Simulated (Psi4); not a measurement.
BaF, charge +1, singlet, at a GFN2-xTB geometry (such geometries of metal compounds can be far from the true shape) (core potentials on Ba).

Psi4 was given this input:
```
memory 2 GB

molecule mol {
1 1
  Ba   -0.000000   -0.000000   -0.325436
  F     0.000000    0.000000    2.024934
}

set basis def2-svp
set reference rks
set scf_type pk
set puream true
set d_convergence 1e-8
set dft_radial_points 99
set dft_spherical_points 590

energy('b3lyp5')
print_variables()
```

Question: Give the number of basis functions at the level Psi4 with B3LYP5/def2-SVP.

Answer: 44

Question: What total energy does B3LYP5/def2-SVP give?

Answer: -125.0388 Eh

Question: Predict the nuclear repulsion energy from B3LYP5/def2-SVP.

Answer: 20.2632 Eh
